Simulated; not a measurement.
Computed with an electronic-structure code on PBE0-D4/def2-TZVP structures; ΔE is electronic, products minus reactants. CCSD(T)/CBS adds triple-zeta CCSD(T) − MP2 to the extrapolated MP2 energy (def2 sets, frozen cores). Double bonds are as drawn, so ΔE can hold a change between cis and trans. DFT in def2-TZVPP. B3LYP here is the variant with VWN-RPA as its local correlation; programs differ in this. For Br outer-core shells are correlated without core-valence functions, which leaves a few kJ/mol of doubt a bond. Scalar relativity is left out up to krypton. One conformer a species, not always the lowest. Close contacts that the SMILES don't draw, and that count in the energies: Br···B 2.50 Å in `B[SiH](Cl)Br`.

`B[SiH](Cl)Br` + `C/C(BN)=C\F` → `B[SiH](Cl)BN` + `C/C(Br)=C\F`  (formal exchange of groups at the Si–Br bond)

`B[SiH](Cl)Br`:

Z-matrix (Å, degrees):
```
B
Br 1 2.501
Si 1 1.948 2 60.5
H 1 1.192 2 102.9 3 -116.0
H 1 1.191 2 102.9 3 116.0
Cl 3 2.039 1 122.6 2 104.0
H 3 1.477 1 126.9 2 -98.1
```

`C/C(BN)=C\F`:

```xyz
13

C     0.235   -1.292    0.666
C    -0.339   -0.281   -0.279
B     0.096    1.206   -0.277
N     1.055    1.675    0.620
C    -1.260   -0.605   -1.181
F    -1.749   -1.844   -1.322
H     1.317   -1.386    0.524
H    -0.206   -2.280    0.537
H     0.075   -0.986    1.705
H    -0.386    1.985   -1.050
H     1.357    2.632    0.645
H     1.511    1.091    1.301
H    -1.707    0.085   -1.888
```

`B[SiH](Cl)BN`:

```xyz
11

B    -0.536   -1.350   -1.730
Si    0.392    0.188   -0.863
Cl    2.382   -0.255   -0.389
B    -0.521    0.725    0.859
N     0.206    0.645    2.029
H    -0.078   -2.452   -1.780
H    -1.631   -1.173   -2.182
H     0.439    1.333   -1.818
H    -1.658    1.099    0.893
H    -0.162    0.897    2.933
H     1.169    0.343    2.048
```

`C/C(Br)=C\F`:

Cartesian coordinates in Å:
```
C -0.583 0.987 0.148
C 0.355 -0.154 0.275
Br 1.581 -0.088 1.711
C 0.419 -1.212 -0.517
F -0.411 -1.342 -1.559
H -1.196 1.084 1.048
H -1.238 0.839 -0.711
H -0.036 1.924 0.019
H 1.109 -2.038 -0.413
```

```json
{"level": "B2PLYP", "ΔE (eV)": "1.85"}
{"level": "r2SCAN", "ΔE (eV)": "1.94"}
{"level": "PBE0", "ΔE (eV)": "1.88"}
{"level": "B3LYP", "ΔE (eV)": "1.81"}
{"level": "CCSD/def2-TZVPP", "ΔE (eV)": "1.78"}
{"level": "HF/def2-QZVPP", "ΔE (eV)": "1.75"}
{"level": "SCS-MP2/def2-QZVPP", "ΔE (eV)": "1.85"}
{"level": "MP2/CBS(def2)", "ΔE (eV)": "1.98"}
```

(1) What does CCSD(T)/CBS give? (Estimate.)

Largest T1 diagnostic among the species: 0.013.

## Answers

(1) The calculation gave: +1.86 eV. The listed levels differ from it by -0.01, 0.08, 0.02, -0.05, -0.08, -0.11, -0.01, 0.12 eV.

In def2-TZVPP, CCSD(T) changes the Hartree–Fock value by +0.06 eV (the triples alone add +0.02 eV) and MP2 changes it by +0.19 eV.

CCSD(T)/CBS has its own doubt, a few kJ/mol and more with outer-core shells, so smaller differences from it don't rank the levels.

Wall times of runs on species here (7 to 13 atoms): PBE0-D4/def2-TZVPP single point (4 runs), 2.7 to 3.7 s each; MP2/def2-QZVPP single point (4 runs), 17 to 34 s each; PBE0-D4/def2-TZVP relaxation (4 runs), 24 to 40 s each; CCSD(T)/def2-TZVPP single point (4 runs), 72 s to 6 min each; PBE0-D4/def2-TZVP vibrational analysis (3 runs), 2.4 to 5.3 min each. They ran on 2 to 4 threads of various Arm Neoverse and Intel Xeon processors (where recorded). Some hosts were shared, and the program was a development build.
